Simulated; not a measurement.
Values are calculated unless marked as measured or tabulated.
Ba III, configuration [Kr] 4d10 5s2 5p4 6p2 (not the ground configuration). Level of theory: Dirac Kohn-Sham, PBEsol, spin-unpolarised, spherical densities, point nucleus; open shells are shared between the two j in proportion to 2j + 1 (a radial shooting solver on a logarithmic mesh with Libxc functionals).

Normalised radial functions P(r) = r R(r) (large component), r in bohr:

r,5d3/2
0.004787,0.0001
0.005573,0.0002
0.006488,0.0003
0.007553,0.0005
0.008793,0.0007
0.01024,0.0010
0.01192,0.0015
0.01387,0.0023
0.01615,0.0034
0.0188,0.0049
0.02189,0.0072
0.02548,0.0105
0.02967,0.0152
0.03454,0.0217
0.0402,0.0305
0.0468,0.0424
0.05449,0.0579
0.06343,0.0775
0.07385,0.1013
0.08597,0.1287
0.1001,0.1583
0.1174,0.1886
0.1367,0.2119
0.1592,0.2239
0.1853,0.2179
0.2157,0.1876
0.2511,0.1291
0.2924,0.0429
0.3403,-0.0639
0.3962,-0.1770
0.4613,-0.2764
0.537,-0.3395
0.6251,-0.3465
0.7278,-0.2863
0.8472,-0.1608
0.9863,0.0155
1.148,0.2184
1.337,0.4183
1.556,0.5849
1.812,0.6918
2.109,0.7231
2.455,0.6798
2.858,0.5810
3.327,0.4554
3.874,0.3241
4.51,0.2056
5.25,0.1133
6.112,0.0529
7.115,0.0206
8.283,0.0066
9.643,0.0016
11.23,0.0003
13.07,0.0000

5d3/2 (empty): eigenvalue -19.642 eV, 2 radial nodes at r = 0.312, 0.974 bohr, <r> = 2.44 bohr, 90 % of the charge inside 3.63 bohr.

Run time: the run behind this took 0.19 s on one thread (processor not recorded).
